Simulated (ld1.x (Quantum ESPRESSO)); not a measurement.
# polonium: one change to a TM potential, before and after

* Element: polonium
* Generator: ld1.x (Quantum ESPRESSO) 7.5
* Type: norm-conserving Troullier–Martins (Kleinman–Bylander form)
* Functional: PBEsol
* Relativity: scalar-relativistic
* Frozen core: [Xe] 4f14 5d10
* Valence charge: 6
* Reference configuration: 6s2 6p4
* Partial waves: 6p (bound): rc 1.90 bohr; 6d channel at 0.1 Ry: rc 1.80 bohr; 6s (bound): rc 1.45 bohr
* Local potential: the s channel
* Core correction: none

Change: functional PBE.

Cutoffs: the cutoffs (Ry, on a coarse ladder) from which the occupation-weighted sum of valence levels, in a spherical-Bessel basis at the reference potential, stays within 10 and 1 mRy of its value at 400 Ry; they do not see the model core or the augmentation charge, which bear on the density cutoff. Errors are all-electron minus pseudo energies relative to the spin-unpolarised reference configuration.

Question: How do hardness, ghosts and transferability respond?

Answer: The potential gets neither clearly harder nor softer (60 Ry and 160 Ry → 60 Ry and 160 Ry); both files keep a bound ghost (d); of the 7 tests that both files solve, the error grows in 4 and shrinks in 3 by more than 15 % and 0.3 meV (median size 27.0 → 15.5 meV).

```csv
quantity,base,changed
"cutoff, loose",60 Ry,60 Ry
"cutoff, tight",160 Ry,160 Ry
loose cutoff by channel (10 mRy a level),"p 18 Ry, s 40 Ry","p 15 Ry, s 40 Ry"
bound ghosts,d,d
"error for 6s2 6p3, meV [ΔE 9.25 → 9.21 eV]",-7.1,-4.8
"error for 6s2 6p2, meV [ΔE 26.30 → 26.20 eV]",-27,-15
"error for 6s2 6p1, meV [ΔE 51.86 → 51.71 eV]",-55,-15
"error for 6s1 6p4, meV [ΔE 21.44 → 21.36 eV]",+2.4,+3.6
"error for 6s2 6p0, meV [ΔE 86.48 → 86.31 eV]",-27,+91
"error for 6s1 6p5, meV [ΔE 11.49 → 11.46 eV]",+9.3,+16
"error for 6s0 6p6, meV [ΔE 23.31 → 23.23 eV]",+75,+126
s: phases at 2.04 bohr within 0.05 rad from the reference energy up to (Ry; the scan ends near 5),0.6,0.6
p: phases at 2.04 bohr within 0.05 rad from the reference energy up to (Ry; the scan ends near 5),to the end of the scan,to the end of the scan
d: phases at 2.04 bohr within 0.05 rad from the reference energy up to (Ry; the scan ends near 5),1.8,1.8
```

 A true bound ghost makes a file unfit for plane-wave use even where its test errors are small: the radial tests pick states by their node count and pass the ghost by.

The phases are scanned on a grid, which can step over a narrow ghost, so a range of agreement may be shorter than given.

Cost: of two timed runs behind this, the shorter took 1.3 s of wall time and the longer 2.7 s, on one thread (processor not recorded).
